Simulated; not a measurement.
`C[SiH](Cl)[SiH2][AlH2]` + `[OH][Ti]([F])([Cl])[SeH]` → `C[O][Ti]([F])([Cl])[SeH]` + `[AlH2][SiH2][SiH2]Cl`  (substitution at a C–Si bond)

Isolated molecules relaxed with PBE0-D4/def2-TZVP; ΔE leaves out vibrations. CCSD(T)/CBS adds triple-zeta CCSD(T) − MP2 to the extrapolated MP2 energy (def2 sets, frozen cores). Functionals use def2-TZVPP. B3LYP here is the variant with VWN-RPA as its local correlation; programs differ in this. For Se, Ti outer-core shells are correlated without core-valence functions, which leaves a few kJ/mol of doubt a bond. Scalar relativity is left out up to krypton. One conformer a species, not always the lowest. Close contacts that the SMILES don't draw, and that count in the energies: Al···Cl 2.52 Å in `C[SiH](Cl)[SiH2][AlH2]`; Cl···Al 2.53 Å in `[AlH2][SiH2][SiH2]Cl`.

| level | ΔE (eV) |
| --- | --- |
| r2SCAN-D4 | 0.89 |
| ωB97X-V | 0.84 |
| B3LYP | 0.75 |
| MP2/def2-QZVPP | 0.89 |

(1) What does CCSD(T)/CBS give? (Estimate.)

Largest T1 diagnostic among the species: 0.023, so the coupled-cluster value is less sure than usual.

Answers

(1) The calculation gave: +0.86 eV. The listed levels differ from it by 0.03, -0.02, -0.11, 0.03 eV.

The D4 term adds +0.05 eV with B3LYP and +0.03 eV with PBE0; it sums over pairs of atoms, weighted by their polarisabilities, and B3LYP, whose exchange is more repulsive, gets the larger term. In def2-TZVPP, CCSD(T) changes the Hartree–Fock value by +0.11 eV (the triples alone add −0.01 eV) and MP2 changes it by +0.17 eV.

CCSD(T)/CBS has its own doubt, a few kJ/mol and more with outer-core shells, so smaller differences from it don't rank the levels.

Wall times of runs on species here (7 to 13 atoms): PBE0-D4/def2-TZVPP single point (4 runs), 3.1 to 7.5 s each on 2 to 4 threads, plus one NVIDIA H100 GPU for one of the runs; PBE0-D4/def2-TZVP vibrational analysis, 3.6 min on 2 threads. They ran on various AMD EPYC, Arm Neoverse and Intel Xeon processors. The hosts and some GPUs were shared with other jobs. The program was a development build.
